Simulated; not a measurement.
Reaction (formal hydrolysis of the Al–Te bond): `[CH3][AlH][Te][SiH3]` + H₂O → `[CH3][AlH][OH]` + `[SiH3][TeH]`

Isolated molecules relaxed with PBE0-D4/def2-TZVP; ΔE leaves out vibrations. CBS: MP2 limit from def2 TZ/QZ plus the TZ coupled-cluster correction, frozen cores. This one scheme is used for every species. DFT in def2-TZVPP. B3LYP here is the variant with VWN-RPA as its local correlation; programs differ in this. def2 core potentials past Kr. For Te outer-core shells are correlated without core-valence functions, which leaves a few kJ/mol of doubt a bond. One conformer a species, not always the lowest.

Is it downhill or uphill in electronic energy at CCSD(T)/CBS, and by how much? (Estimate.)

The calculation gave: Downhill: ΔE = -0.06 eV.

What do these levels give: PBE0-D4, B3LYP-D4, B2PLYP, PBE0, HF/def2-TZVPP, SCS-MP2/def2-TZVPP? (Estimate.)

The program gave: PBE0-D4 -0.01, B3LYP-D4 -0.19, B2PLYP -0.23, PBE0 -0.08, HF/def2-TZVPP -0.25, SCS-MP2/def2-TZVPP -0.15 eV.

Largest T1 diagnostic among the species: 0.011.

The D4 term adds +0.12 eV with B3LYP and +0.07 eV with PBE0; it sums over pairs of atoms, weighted by their polarisabilities, and B3LYP, whose exchange is more repulsive, gets the larger term. In def2-TZVPP, CCSD(T) changes the Hartree–Fock value by +0.12 eV (the triples alone add +0.04 eV) and MP2 changes it by +0.20 eV.

Wall times of runs on species here (3 to 11 atoms): PBE0-D4/def2-TZVPP single point (4 runs), 0.2 to 5.5 s each on 2 to 4 threads; PBE0-D4/def2-TZVP vibrational analysis (3 runs), 0.8 to 98 s each on 2 threads. The processor was Arm Neoverse V1 (where recorded). Some hosts were shared, and the program was a development build.
